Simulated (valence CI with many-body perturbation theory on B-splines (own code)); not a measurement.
Questions on Fl10+

Method: relativistic CI+MBPT: four valence electrons over a frozen Dirac-Fock core [Rn] 5f14, radial functions for each j: 9 s, 9 p, 10 d, 8 f, 5 g, 3 h, 1 i, with the one-electron correlation potential Σ1, the two-electron term Σ2, the three-electron term Σ3, Breit, model QED; selected CI, second order for the rest, scaled by the run's own slope (own B-spline code, finite nucleus).

No measured spectrum was set against this ion. As an estimate, terms of the open shell hold to 2 to 4 % of their energy, and close levels can change places. Core correlation moves these levels by up to 15000 cm⁻¹, and in measured spectra 5 to 20 % of such shifts remained as error; rates that hang on mixing are uncertain with them. The start configuration was taken from a lighter ion of the sequence.

Levels are named by their leading jj configuration (3d3/2^4 stands for four electrons in 3d with j = 3/2), which in mixed levels can hold well under half, so a name can repeat and another be missing.

Rates and lifetimes use the calculated energies. Strong lines usually hold to 10 to 20 %, long lifetimes can be off by a factor of two.

(1) What is the ground level?

(2) How well does LS coupling describe the low levels?

(3) Where does the other parity begin?

(4) What is the ionisation energy?

(5) Name the longest-lived excited levels whose lifetime is computed, and their main decay.

Answers

(1) (6d3/2^4) J=0, composition 58 % 6d4 3P + 30 % 6d4 5D + 12 % 6d4 1S.

(2) Among the lowest 20 levels the leading LS term, summed over configurations, holds 47 % on average. For single configurations the figures are 47 % in LS and 93 % in jj coupling. Terms mix most in the J = 3 level at 56403 cm⁻¹, where the leading one holds 28 %.

(3) At (6d3/2^3 7p1/2) J=2, 292780 cm⁻¹.

(4) 161.13 eV.

(5) (6d3/2^2 6d5/2^2) J=6 at 100960 cm⁻¹ lives 591 ms, mostly by E2 to (6d3/2^3 6d5/2) J=4; (6d3/2^3 6d5/2) J=3 at 56403 cm⁻¹ lives 526 ms, mostly by M1 to (6d3/2^3 6d5/2) J=2; (6d3/2^3 6d5/2) J=2 at 52099 cm⁻¹ lives 16.5 ms, mostly by M1 to (6d3/2^3 6d5/2) J=1. The lifetime of (6d3/2^3 6d5/2) J=4 is too uncertain to give, and may be longer.

Time and hardware: the run behind this took 5.8 min on one thread of Intel Xeon at 2.3 GHz. The host was shared with other jobs, which can slow a run.
